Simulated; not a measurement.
Reactions of `C[BH][AlH][SiH2]C`.

Gas-phase electronic energies from the program, PBE0-D4/def2-TZVP geometries. CCSD(T)/CBS adds triple-zeta CCSD(T) − MP2 to the extrapolated MP2 energy (def2 sets, frozen cores). This one scheme is used for every species. DFT in def2-TZVPP. def2 core potentials past Kr. For Sn outer-core shells are correlated without core-valence functions, which leaves a few kJ/mol of doubt a bond. Each species was taken in one conformer, which may not be the lowest. Close contacts that the SMILES don't draw, and that count in the energies: Cl···Al 2.46 Å in `C[SiH2][AlH][CH2]Cl`.

| reaction | r2SCAN-D4 (eV) | HF/CBS(def2) (eV) | ωB97X-V (eV) | PBE0-D4 (eV) | CCSD(T)/CBS(def2) (eV) |
| --- | --- | --- | --- | --- | --- |
| `C[BH][AlH][SiH2]C` + `F[SiH](F)Cl` → `C[BH][AlH][F]` + `C[SiH2][SiH](F)Cl` | -0.31 | -0.29 | -0.37 | -0.32 | -0.34 |
| `C[BH][AlH][SiH2]C` → `B[SiH2][CH2][AlH][CH3]` | -0.12 | -0.02 | -0.13 | -0.03 | -0.16 |
| `C[BH][AlH][SiH2]C` + `CCl` → `C[SiH2][AlH][CH2]Cl` + `BC` | -0.47 | -0.37 | -0.44 | -0.39 | -0.46 |
| `C[BH][AlH][SiH2]C` + CH₃OH → `C[SiH2][AlH][CH2]O` + `BC` | -0.10 | -0.15 | -0.15 | -0.07 | -0.13 |
| `C[BH][AlH][SiH2]C` + H–F → `C[SiH2][AlH][F]` + `BC` | -2.28 | -2.57 | -2.31 | -2.12 | -2.26 |
| `C[BH][AlH][SiH2]C` + `[SnH4]` → `C[SiH2][AlH][SnH3]` + `BC` | -0.79 | -0.84 | -0.77 | -0.80 | -0.87 |
| `C[BH][AlH][SiH2]C` + `OBCCl` → `CBBO` + `C[SiH2][AlH][CH2]Cl` | 0.00 | 0.10 | 0.02 | 0.05 | 0.03 |
| `C[BH][AlH][SiH2]C` + `N[SiH3]` → `C[SiH2]N[SiH3]` + `C[BH][AlH2]` | -0.52 | -0.78 | -0.59 | -0.45 | -0.60 |
| `C[BH][AlH][SiH2]C` + H–F → `C[BH][AlH][F]` + `C[SiH3]` | -1.95 | -2.28 | -2.00 | -1.78 | -1.96 |
| `C[BH][AlH][SiH2]C` + H₂ → `C[BH][AlH2]` + `C[SiH3]` | -0.10 | -0.53 | -0.21 | -0.07 | -0.16 |

Largest T1 diagnostic: 0.013, for `[SnH4]`.

Wall-clock times of runs on species here (2 to 15 atoms): PBE0-D4/def2-TZVPP single point (21 runs), 0.05 to 5.5 s each; wB97X-V/def2-TZVPP single point (21 runs), 0.15 to 13 s each; PBE0-D4/def2-TZVP relaxation (21 runs), 0.15 s to 2.4 min each; CCSD(T)/def2-TZVPP single point (21 runs), 0.1 s to 22 min each. They ran on 2 to 4 threads of various AMD EPYC, Arm Neoverse and Intel Xeon processors (where recorded). Some hosts were shared with other jobs. The program was a development build.
